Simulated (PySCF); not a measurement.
## Ac⁶¹⁺: ionisation energy

Ac⁶¹⁺ [Ar] 3d10 → Ac⁶²⁺ [Ar] 3d9 [3d3/2^4 3d5/2^5, M_J = 5/2], as a difference of total energies. Computed with PySCF 2.14 in an uncontracted even-tempered set (15 s from 19 bohr⁻², ratio 2.8; 13 p from 25 bohr⁻², ratio 2.8; 8 d from 25 bohr⁻², ratio 2.8; 3 f from 92 bohr⁻², ratio 3), with the two-component X2C-1e Hamiltonian. Correlated levels: [Ne] frozen; the 72 highest virtual spinors dropped. "Screened" scales the spin-orbit matrix elements by Boettger's factors to mimic the two-electron term; Breit and QED terms are absent.

```json
{"method": "GHF (spin-free)", "ionisation energy (eV)": "6836.6"}
{"method": "GMP2 (spin-free)", "ionisation energy (eV)": "6837.9"}
{"method": "GHF (screened spin-orbit)", "ionisation energy (eV)": "6769.9"}
{"method": "GMP2 (screened spin-orbit)", "ionisation energy (eV)": "6771.3"}
```

Breit and QED terms and the two-electron picture change are absent.

The spin-free rows lack the spin-orbit shift.

For comparison: 6767 ± 12 eV (theoretical estimate listed by NIST; NIST Atomic Spectra Database, ionization energies).
